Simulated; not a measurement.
The polonium ion Po+, configuration [Hg] 6p3. Calculated with a radial shooting solver on a logarithmic mesh with Libxc functionals: scalar-relativistic Kohn-Sham, LDA (Slater exchange, Perdew-Zunger correlation), spin-polarised, spherical densities, point nucleus; open shells are filled with parallel spins first (spin-orbit coupling, left out, can overturn this in heavy ions).

Unscreened Slater integrals over Kohn-Sham orbitals (hartree). They are taken over the spin-up orbitals.

F0(6p,6p): 0.34665
F2(6p,6p): 0.18827
F0(6p,6s): 0.38505
G1(6p,6s): 0.23556
F0(6p,5d): 0.42801
F2(6p,5d): 0.13293
G1(6p,5d): 0.048709
G3(6p,5d): 0.042008
F0(6p,5p): 0.43889
F2(6p,5p): 0.10241
G0(6p,5p): 0.017067
G2(6p,5p): 0.023082
F0(6s,6s): 0.44635
F0(6s,5d): 0.52904
G2(6s,5d): 0.10624
F0(6s,5p): 0.54960
G1(6s,5p): 0.042692
F0(5d,5d): 0.76646
F2(5d,5d): 0.40162
F4(5d,5d): 0.26919
F0(5d,5p): 0.85077
F2(5d,5p): 0.43282
G1(5d,5p): 0.53052
G3(5d,5p): 0.33101
F0(5p,5p): 0.97601
F2(5p,5p): 0.52619

Derived for the open shells (J is the average intra-shell exchange parameter used in DFT+U). 6p: J = F2/5 = 0.03765 hartree.

Run time: the run behind this took 0.3 s on one thread (processor not recorded).
